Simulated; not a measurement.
Gas-phase electronic energies from the program, PBE0-D4/def2-TZVP geometries. CCSD(T)/CBS adds triple-zeta CCSD(T) − MP2 to the extrapolated MP2 energy (def2 sets, frozen cores). This one scheme is used for every species. Functionals use def2-TZVPP. B3LYP here is the variant with VWN-RPA as its local correlation; programs differ in this. One conformer a species, not always the lowest.

Consider the ligand exchange at the Al–N bond: `C[CH](C)[Al]([NH2])[CH](C)C` + HCl → `C[CH](C)[Al]([Cl])[CH](C)C` + NH₃.

CCSD(T)/CBS gives -84.4 kJ/mol.

Task: Another level gave -86.5 kJ/mol. Which?
A. HF/def2-TZVPP
B. B3LYP/def2-TZVPP
C. LDA (SPW92)/def2-TZVPP
D. r2SCANh-D4/def2-TZVPP

Result: D. r2SCANh-D4 -86.5, B3LYP -81.8, LDA (SPW92) -76.6, HF/def2-TZVPP -91.9 kJ/mol.

Largest T1 diagnostic among the species: 0.010.

From BLYP to BHLYP (50 % exact exchange), in def2-TZVPP and without D4, ΔE moves by −6.4 kJ/mol. In def2-TZVPP, CCSD(T) changes the Hartree–Fock value by +11.2 kJ/mol (the triples alone add +0.4 kJ/mol) and MP2 changes it by +7.6 kJ/mol.

CCSD(T)/CBS has its own doubt, a few kJ/mol and more with outer-core shells, so smaller differences from it don't rank the levels.

Wall-clock times of runs on species here: CCSD(T)/def2-TZVPP single point (4 runs), 0.25 to 29 s each. They ran on 2 to 4 threads of AMD EPYC 7R13 (where recorded), plus one NVIDIA H100 GPU for 2 of the runs. Some shared hosts and GPUs; development build.
